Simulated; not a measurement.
An input meant for GaO2H⁺ (charge 1, doublet; with a point charge).

```yaml
crystal:
  periodic: [false, false, false]
  atoms:
    - {symbol: Ga, position_ang: [-0.532276, -0.182251, 0.209888]}
    - {symbol: O, position_ang: [-2.125758, -0.352500, 0.615026]}
    - {symbol: D, position_ang: [1.185545, -0.116625, -0.158715]}
    - {symbol: H, position_ang: [1.472489, 0.651376, -0.666199]}
basis:
  gaussian: {orbitals: def2-TZVPP, point_charges: [{charge: 2.00, position_ang: [6.412, -0.993, 0.265]}]}
total_charge: 1
magnetization: {spin_polarized: true, initial_magnetization: 1}
hamiltonian: {xc: {name: wB97X}}
```

```sh
$ dft run in.yaml --threads 4 --pin off --events-out ev --progress --plain --max-ram 3916MiB
```

Shortened log:

```
Error: YAML parse error: error: line 6 column 16: `D` is not an element symbol (H … Og, case-exact)
 --> <input>:6:16
4 |     - {symbol: Ga, position_ang: [-0.532276, -0.182251, 0.209888]}
5 |     - {symbol: O, position_ang: [-2.125758, -0.352500, 0.615026]}
6 |     - {symbol: D, position_ang: [1.185545, -0.116625, -0.158715]}
7 |     - {symbol: H, position_ang: [1.472489, 0.651376, -0.666199]}
8 | basis:
```

Q: What is wrong with this run?

A: An element symbol is wrong. The program refused the input.

Timing: the calculation behind this (4 atoms in its input) lasted 0.05 s of wall time on 4 threads of Arm Neoverse V1. The host was shared with other jobs. The program was a development build.
